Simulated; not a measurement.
`CN[SiH2]N` + H–F → `CN[SiH2]F` + NH₃  (ligand exchange at the Si–N bond)

Isolated molecules relaxed with PBE0-D4/def2-TZVP; ΔE leaves out vibrations. CCSD(T)/CBS adds triple-zeta CCSD(T) − MP2 to the extrapolated MP2 energy (def2 sets, frozen cores). This one scheme is used for every species. Functionals use def2-TZVPP. One conformer a species, not always the lowest.

| level | ΔE (eV) |
| --- | --- |
| BHLYP | -1.09 |
| CCSD/CBS(def2) | -1.00 |

What does CCSD(T)/CBS give? (An estimate is asked.)

The calculation gave: -0.99 eV. The listed levels differ from it by -0.10, -0.01 eV.

Largest T1 diagnostic among the species: 0.011.

In def2-TZVPP, CCSD(T) changes the Hartree–Fock value by +0.13 eV (the triples alone add +0.01 eV) and MP2 changes it by +0.15 eV. The D4 term adds +0.06 eV with B3LYP and +0.03 eV with PBE0; it sums over pairs of atoms, weighted by their polarisabilities, and B3LYP, whose exchange is more repulsive, gets the larger term.

B3LYP here is the variant with VWN-RPA as its local correlation; programs differ in this.

CCSD(T)/CBS has its own doubt, a few kJ/mol and more with outer-core shells, so smaller differences from it don't rank the levels.

Wall-clock times of runs on species here (2 to 12 atoms): PBE0-D4/def2-TZVPP single point (4 runs), 0.15 to 3.2 s each; PBE0-D4/def2-TZVP vibrational analysis (4 runs), 1.2 s to 3.2 min each. They ran on 2 to 4 threads of AMD EPYC 7B13 or AMD EPYC 7R13 (where recorded). Some hosts were shared with other jobs. The program was a development build.
